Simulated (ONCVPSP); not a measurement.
# samarium ONCV: all-electron and pseudo phase curves

| Property | Result |
| --- | --- |
| Element | Sm |
| Generator | ONCVPSP 4.0.1 |
| Type | optimised norm-conserving Vanderbilt (ONCV) |
| Functional | PBE |
| Relativity | non-relativistic |
| Frozen core | [Kr] |
| Valence charge | 26 |
| Reference configuration | 4d10 4f6 5s2 5p6 6s1 (charge +1) |
| Partial waves | 5s+6s: rc 2.70 bohr, ncon 4, nbas 8, qcut 5.5 1/bohr, 2 projectors; 5p: rc 1.90 bohr, ncon 4, nbas 7, qcut 4.8 1/bohr, 2 projectors, debl 2.3 Ha; 4d: rc 1.00 bohr, ncon 4, nbas 8, qcut 16.7 1/bohr, 2 projectors, debl 3.4 Ha; 4f: rc 0.80 bohr, ncon 4, nbas 8, qcut 23.2 1/bohr, local |
| Local potential | the f channel |
| Core correction | polynomial model core, fcfact 0.45 |

In the d channel the program set the typed energies aside and used -5.037, 0.250 Ha.

The phase is arctan(r·R′/R) of the radial function R(r), unwrapped; energies in Ha, scanned from -7 to 5 Ha. A pole is an energy at which the radial function vanishes at the test radius. The pseudo phase is shifted by a multiple of π to meet the all-electron one at the reference energy, and phase errors are pseudo minus all-electron; the curves can meet again beyond the range given. Levels narrower than the energy grid can be missing from the lists of poles. Where the grid stepped over a known ghost or core level, its pole and its step of π were put in at the level’s energy.

Task: For each channel, where are the poles, and over which energies does the pseudopotential scatter like the atom?

Result:

```csv
channel,radius (bohr),reference energy (Ha),"poles, all-electron","poles, pseudo",unbroken range about the reference energy with phases within 0.05 rad,phase error 1 Ha above the reference energy (rad)
s,2.74,-0.29,"-1.53, 1.83","-6.20, -1.53, 1.82",-6.2 to 3.2,-0.001
p,1.92,-1.05,0.19,0.19,below 3.0,-0.000
d,1.01,-5.04,-3.37,-3.37,the whole range,-0.000
f,0.81,-0.43,4.46,4.73,the whole range,+0.001
```

Note: ghosts flagged at negative energy: s at -1182.5 eV, s at -168.8 eV, p at -693.1 eV; GHOST(+) flagged for d at 15.8 eV. A true bound ghost makes a file unfit for plane-wave use.

Phases in the f channel:

| E (Ha) | all-electron | pseudo |
| --- | --- | --- |
| -6.96 | 0.981 | 0.991 |
| -6.64 | 0.953 | 0.962 |
| -6.32 | 0.920 | 0.931 |
| -6.00 | 0.883 | 0.895 |
| -5.68 | 0.842 | 0.854 |
| -5.36 | 0.794 | 0.806 |
| -5.04 | 0.738 | 0.751 |
| -4.72 | 0.674 | 0.688 |
| -4.40 | 0.598 | 0.613 |
| -4.08 | 0.510 | 0.525 |
| -3.76 | 0.407 | 0.423 |
| -3.44 | 0.288 | 0.303 |
| -3.12 | 0.152 | 0.166 |
| -2.80 | 0.002 | 0.014 |
| -2.48 | -0.159 | -0.148 |
| -2.16 | -0.321 | -0.314 |
| -1.84 | -0.478 | -0.473 |
| -1.52 | -0.623 | -0.621 |
| -1.20 | -0.753 | -0.751 |
| -0.88 | -0.866 | -0.865 |
| -0.56 | -0.963 | -0.963 |
| -0.24 | -1.047 | -1.046 |
| 0.08 | -1.118 | -1.118 |
| 0.40 | -1.180 | -1.179 |
| 0.72 | -1.234 | -1.232 |
| 1.04 | -1.281 | -1.278 |
| 1.36 | -1.322 | -1.319 |
| 1.68 | -1.359 | -1.355 |
| 2.00 | -1.392 | -1.387 |
| 2.32 | -1.422 | -1.416 |
| 2.64 | -1.449 | -1.442 |
| 2.96 | -1.474 | -1.466 |
| 3.28 | -1.497 | -1.488 |
| 3.60 | -1.519 | -1.508 |
| 3.92 | -1.539 | -1.528 |
| 4.24 | -1.558 | -1.546 |
| 4.56 | -1.577 | -1.562 |
| 4.88 | -1.594 | -1.578 |

The ONCVPSP run behind this took 5.8 s on one thread (processor not recorded).
